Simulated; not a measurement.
Correlation energies from several functionals, in hartree. Species: Au [Xe] 4f14 5d10 6s1; Ac+ [Rn] 7s2; Pa23+ [Xe] 4f14. Calculated with a radial shooting solver on a logarithmic mesh with Libxc functionals: non-relativistic Kohn-Sham, PBE, spin-polarised, spherical densities, point nucleus. Every spin shell is full or empty, so the densities are truly spherical. Functionals are evaluated on that one density, not self-consistently.

functional       Au      Ac+    Pa23+
PW92        -8.2048  -9.2524  -7.9891
VWN5        -8.2384  -9.2886  -8.0192
PZ          -8.2108  -9.2640  -8.0059
Chachiyo    -8.1138  -9.1552  -7.9233
PBE         -4.8333  -5.4632  -4.4815
PBEsol      -5.4097  -6.1120  -5.0347
P86         -5.4294  -6.1499  -5.1245
AM05        -7.7298  -8.7299  -7.5391
OP (B88)    -4.1983  -4.6903  -3.8842
TPSS        -4.8301  -5.4614  -4.4828
B95         -5.9813  -6.8207  -5.8586

Cost: 3 timed runs behind this took 0.35 to 0.46 s of wall time each, on one thread (processor not recorded).
